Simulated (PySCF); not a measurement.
Match the calculated data to a structure.

All candidates are C3H11NSi2.

- Dipole: 0.10 D [CAM-B3LYP/def2-SVPD]
- UV, first state: lowest singlet excitation: 6.26 eV (198 nm, f = 0.006) [TDDFT CAM-B3LYP/def2-SVPD]
- Rotational structure: rotational constants A, B, C: 3.405, 1.981, 1.342 GHz [PBE0-D3(BJ)/def2-SVP]
- 13C NMR: chemical shifts (computed TMS as zero) by class: 20.0 (1 C), 17.0 (1 C), 16.5 (1 C) ppm [GIAO B97-2/pcSseg-1]
- Valence photoelectron: vertical ionisation energy: 9.24 eV [ΔSCF CAM-B3LYP/def2-SVPD]
- UV, strongest line: among the 10 lowest singlet transitions: S8 at 8.06 eV (154 nm, f = 0.054) [TDDFT CAM-B3LYP/def2-SVPD]
- Triplet: lowest triplet excitation (Tamm–Dancoff): 5.94 eV [TDA CAM-B3LYP/def2-SVPD]
- NMR, other nuclei: isotropic shieldings of nuclei other than C and H, by class: 255 (1 N), 373 (1 Si), 377 (1 Si) ppm [GIAO B97-2/pcSseg-1]
- 1H NMR: chemical shifts (computed TMS as zero) by class: 4.85 (1 H), 4.80 (1 H), 4.76 (1 H), 4.51 (1 H), 1.23 (3 H), 1.19 (1 H), 1.09 (1 H), 0.71 (1 H), -0.35 (1 H) ppm [GIAO B97-2/pcSseg-1]

The electronic properties come from PySCF, for the isolated species, density fitting. Levels stand in brackets. Geometry: PBE0-D3(BJ)/def2-SVP, one conformer, isolated molecule. NMR values are class means; diastereotopic atoms form classes of their own.

Task: Which candidate is it?
A. `C[C@@H]1C[SiH2]N[SiH2]1`
B. `CN[SiH]1C[SiH2]C1`
C. `N[Si@H]1CCC[SiH2]1`
D. `C=CC[SiH2][SiH2]N`

Result: A. It is `C[C@@H]1C[SiH2]N[SiH2]1`. Numbering: `[CH3:1][C@@H:2]1[CH2:3][SiH2:4][NH:5][SiH2:6]1`. Its formula, C3H11NSi2, gives 1 degree of unsaturation: 1 ring and 0 π bonds in the structure found. 3 carbons fall into 3 classes; from least to most shielded: methyl carbon [C1] (20.0 ppm), ring sp3 carbon bound to silicon [C2] (17.0 ppm), ring sp3 carbon bound to silicon [C3] (16.5 ppm). Hydrogen classes from least to most shielded: 1 H on an SiH2 silicon, Si4 (4.85 ppm), 1 H on an SiH2 silicon, Si4 (4.80 ppm), 1 H on an SiH2 silicon, Si6 (4.76 ppm), 1 H on an SiH2 silicon, Si6 (4.51 ppm), 3 H on a methyl carbon, C1 (1.23 ppm), 1 H on an sp3 carbon bound to silicon, C2 (1.19 ppm), 1 H on an sp3 carbon bound to silicon, C3 (1.09 ppm), 1 H on an sp3 carbon bound to silicon, C3 (0.71 ppm), 1 H on a nitrogen bridging silicon atoms, N5 (-0.35 ppm). The other shieldings belong to: 255 ppm, nitrogen bridging silicon atoms [N5]; 373 ppm, SiH2 silicon [Si6]; 377 ppm, SiH2 silicon [Si4]. The first electron is taken from the HOMO, whose largest Löwdin shares are 0.49 on the nitrogen bridging silicon atoms, 0.11 on each of 2 atoms of one kind (SiH2 silicon) and 0.07 on an Si–H hydrogen. The optimised geometry has point group C1 and is an asymmetric top.

The others, at the same levels:
- `N[Si@H]1CCC[SiH2]1` fails: its computed lowest triplet excitation (Tamm–Dancoff) is 5.69 eV (against 5.94 eV), strongest line among the 10 lowest singlet transitions is S7 at 7.44 eV (167 nm, f = 0.183) (against S8 at 8.06 eV) and rotational constant A is 2.948 GHz (against 3.405 GHz).
- `CN[SiH]1C[SiH2]C1` fails: its computed lowest singlet excitation is 6.01 eV (206 nm, f = 0.001) (against 6.26 eV), vertical ionisation energy is 8.69 eV (against 9.24 eV) and strongest line among the 10 lowest singlet transitions is S7 at 7.41 eV (167 nm, f = 0.036) (against S8 at 8.06 eV).
- `C=CC[SiH2][SiH2]N` fails: its computed lowest singlet excitation is 5.98 eV (207 nm, f = 0.004) (against 6.26 eV), vertical ionisation energy is 8.88 eV (against 9.24 eV) and lowest triplet excitation (Tamm–Dancoff) is 4.21 eV (against 5.94 eV).

Each candidate is one conformer, not necessarily the lowest. The conformers computed, where there is a choice (atom-mapped SMILES and torsion angles):
- `[CH3:1][NH:2][SiH:3]1[CH2:4][SiH2:5][CH2:6]1`: C1–N2–Si3–C4 -165°
- `[CH2:1]=[CH:2][CH2:3][SiH2:4][SiH2:5][NH2:6]`: C1–C2–C3–Si4 106°, C2–C3–Si4–Si5 171°, C3–Si4–Si5–N6 -58°, H–N6–Si5–Si4 -56°, H–N6–Si5–Si4 166°

The conformers of `C[C@@H]1C[SiH2]N[SiH2]1` and `N[Si@H]1CCC[SiH2]1` aren't listed.

Wall time of the runs with 17 atoms in the input: B97-2/pcSseg-1 NMR shielding, 17 s; PBE0-D3(BJ)/def2-SVP geometry optimisation (2 runs), 41 s to 2.1 min each; TDDFT CAM-B3LYP/def2-SVPD (4 runs), 1.8 to 4.9 min each. They ran on one thread (processor not recorded). This isn't a like-for-like benchmark.
